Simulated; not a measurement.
Species: Pb. Configuration: [Xe] 4f14 5d10 6s1.5 6p2 7p0.5 (fractional occupations, a model configuration). Calculated with a radial shooting solver on a logarithmic mesh with Libxc functionals: scalar-relativistic Kohn-Sham, exchange-only B88, spin-polarised, spherical densities, point nucleus; open shells are filled with parallel spins first (spin-orbit coupling, left out, can overturn this in heavy ions).

Radial electron density D(r) = 4 pi r^2 rho(r):

| r (bohr) | D(r) (e/bohr) | spin D(r) |
|---|---|---|
| 0.0006111 | 6.046 | 0.000244 |
| 0.0007287 | 7.859 | 0.000316 |
| 0.000869 | 10.18 | 0.000408 |
| 0.001036 | 13.12 | 0.000524 |
| 0.001226 | 16.63 | 0.000661 |
| 0.001462 | 21.20 | 0.000837 |
| 0.001743 | 26.81 | 0.00105 |
| 0.002078 | 33.60 | 0.00130 |
| 0.002478 | 41.66 | 0.00160 |
| 0.002955 | 51.01 | 0.00193 |
| 0.003524 | 61.50 | 0.00229 |
| 0.004202 | 72.84 | 0.00266 |
| 0.004971 | 83.93 | 0.00300 |
| 0.005927 | 95.05 | 0.00331 |
| 0.007068 | 104.6 | 0.00356 |
| 0.008428 | 111.4 | 0.00374 |
| 0.01005 | 114.6 | 0.00391 |
| 0.01198 | 113.8 | 0.00422 |
| 0.01429 | 109.6 | 0.00491 |
| 0.01704 | 104.4 | 0.00633 |
| 0.02016 | 101.5 | 0.00867 |
| 0.02404 | 104.2 | 0.0122 |
| 0.02866 | 114.6 | 0.0161 |
| 0.03418 | 131.0 | 0.0188 |
| 0.04075 | 147.4 | 0.0178 |
| 0.0486 | 155.5 | 0.0113 |
| 0.05795 | 150.2 | 0.000239 |
| 0.0691 | 135.2 | -0.00930 |
| 0.08174 | 123.1 | -0.00880 |
| 0.09747 | 124.1 | 0.00585 |
| 0.1162 | 137.4 | 0.0259 |
| 0.1386 | 145.8 | 0.0316 |
| 0.1653 | 132.9 | 0.0147 |
| 0.1971 | 104.0 | -0.00230 |
| 0.235 | 83.62 | 0.0119 |
| 0.2802 | 85.94 | 0.0462 |
| 0.3315 | 96.42 | 0.0490 |
| 0.3953 | 93.08 | 0.00913 |
| 0.4713 | 71.03 | -0.00147 |
| 0.562 | 46.11 | 0.0733 |
| 0.6702 | 31.62 | 0.156 |
| 0.7991 | 26.42 | 0.117 |
| 0.9529 | 22.95 | -0.0274 |
| 1.136 | 17.67 | -0.0800 |
| 1.344 | 12.06 | 0.102 |
| 1.603 | 7.422 | 0.489 |
| 1.911 | 4.486 | 0.874 |
| 2.279 | 2.779 | 1.07 |
| 2.718 | 1.740 | 1.01 |
| 3.241 | 1.045 | 0.774 |
| 3.864 | 0.5684 | 0.482 |
| 4.608 | 0.2687 | 0.247 |
| 5.451 | 0.1182 | 0.113 |
| 6.5 | 0.05673 | 0.0560 |
| 7.751 | 0.04596 | 0.0459 |
| 9.242 | 0.05364 | 0.0536 |
| 11.02 | 0.05461 | 0.0546 |
| 13.14 | 0.04187 | 0.0419 |
| 15.67 | 0.02371 | 0.0237 |
| 18.69 | 0.009752 | 0.00975 |
| 22.1 | 0.003028 | 0.00303 |
| 26.36 | 0.0006128 | 0.000613 |

D(r) has 5 maxima, at r = 0.0105, 0.0498, 0.137, 0.353, 10.3 bohr, and minima at 0.0206, 0.0885, 0.251, 7.57 bohr, inside which lie 1.88, 11.01, 30.04, 81.56 electrons.

The run behind this took 0.53 s of wall time on one thread (processor not recorded).
